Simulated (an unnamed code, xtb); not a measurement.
Breaking the N6–H7 bond in CH5NSn (SMILES [CH3][Sn][NH2]) (multiplicity 1 held, fragments rigid). Energies count from the point at 1.010 Å.
Geometry at that point (charge 0, multiplicity 1):
```xyz
8

Sn    -0.210    -0.004     0.355
C      0.845     1.522    -0.858
H      0.794     2.510    -0.400
H      0.396     1.573    -1.853
H      1.894     1.239    -0.970
N      0.235    -1.489    -0.960
H      0.764    -1.366    -1.811
H     -0.049    -2.449    -0.840
```

Restricted levels (R-, RO-) in cc, def2 and unpolarised 6-31G sets keep to the state of the molecule at rest. U- levels take the lowest unrestricted solution at each point, which mixes spins at long bonds. Active spaces are followed from a long bond inwards. Curves can end on different states.

Frozen-core correlation. Filled d and f shells under p-block atoms count as core.

Run with the unnamed code (Gaussian basis) for Hartree–Fock, density functionals and correlated methods; xtb for the GFN methods.  In def2 rows elements past Kr take small-core potentials, without spin–orbit coupling. The GFN methods have no spin term and hold the electronic entropy of 300 K.

```tsv
level	energy at R = 3.233 Å (kJ/mol)
GFN2-xTB	493.8
U-HF/def2-SVP	394.4
U-SCS-MP2/def2-SVP	[?]
U-CCSD/def2-SVP	483.6
R-CCSD(T)/def2-SVP	431.5
U-CCSD(T)/def2-SVP	476.3
SC-NEVPT2 on CASSCF(2,2)/def2-SVP	507.3
FIC-NEVPT4(SD) on CASSCF(2,2)/def2-SVP	497.2
FIC-MRCISD+Q on CASSCF(2,2)/def2-SVP	494.8
```

At this long bond R-CCSD(T) falls well below the multireference levels: this is a failure of coupled cluster on a closed-shell reference, whose curve can turn over as a bond breaks, and its 431.5 kJ/mol is not the bond's true energy.

Q: Some entries are withheld; supply them.

A: 
- U-SCS-MP2/def2-SVP, energy at R = 3.233 Å (kJ/mol): 520.1

Doubts at one or more of the structures used: a spin-contaminated determinant (U-HF/def2-SVP, U-SCS-MP2/def2-SVP, U-CCSD/def2-SVP, U-CCSD(T)/def2-SVP); T1 above 0.05 (U-CCSD/def2-SVP, R-CCSD(T)/def2-SVP, U-CCSD(T)/def2-SVP); other coupled-cluster roots lie near (R-CCSD(T)/def2-SVP); a restricted determinant that unrestricted orbitals would lower (R-CCSD(T)/def2-SVP).

The unnamed code is an electronic-structure program.
